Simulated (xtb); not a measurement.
xtb input:

```bash
xtb mol.xyz --gfn 2 --sp --chrg -1 --uhf 3
```
mol.xyz:
```
3

W      0.02181433     0.00429698     0.00691849
H     -0.55713025    -1.59540083    -0.15211076
H     -1.05713034     1.27742461    -0.35985745
```

Task: Which total energy does the run end on?

Result: -3.67160 Eh (GFN2-xTB).
